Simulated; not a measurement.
Reaction (redistribution): `C[Si](C)(N)F` + `[CH3][GeH2][SiH2]P` → `C[Si](N)(F)P` + `C[SiH2][GeH2][CH3]`

Isolated molecules relaxed with PBE0-D4/def2-TZVP; ΔE leaves out vibrations. CCSD(T)/CBS adds triple-zeta CCSD(T) − MP2 to the extrapolated MP2 energy (def2 sets, frozen cores). For Ge outer-core shells are correlated without core-valence functions, which leaves a few kJ/mol of doubt a bond. Scalar relativity is left out up to krypton. One conformer a species, not always the lowest.

```json
{"species": "`C[Si](C)(N)F`", "HF/CBS(def2) energy (Eh)": "-523.49097"}
{"species": "`[CH3][GeH2][SiH2]P`", "HF/CBS(def2) energy (Eh)": "-2748.26055"}
{"species": "`C[Si](N)(F)P`", "HF/CBS(def2) energy (Eh)": "-825.77328"}
{"species": "`C[SiH2][GeH2][CH3]`", "HF/CBS(def2) energy (Eh)": "-2445.97334"}
```

Task: Work out ΔE.

Result: ΔE = (-825.77328) + (-2445.97334) − (-523.49097) − (-2748.26055) = 0.00490 Eh = +0.13 eV. CCSD(T)/CBS gives +0.13 eV.

Largest T1 diagnostic among the species: 0.012.

Wall time of a run on species here: PBE0-D4/def2-TZVP vibrational analysis, 2.5 min. It ran on 4 threads of Intel Xeon at 2.8 GHz. Shared host; development build.
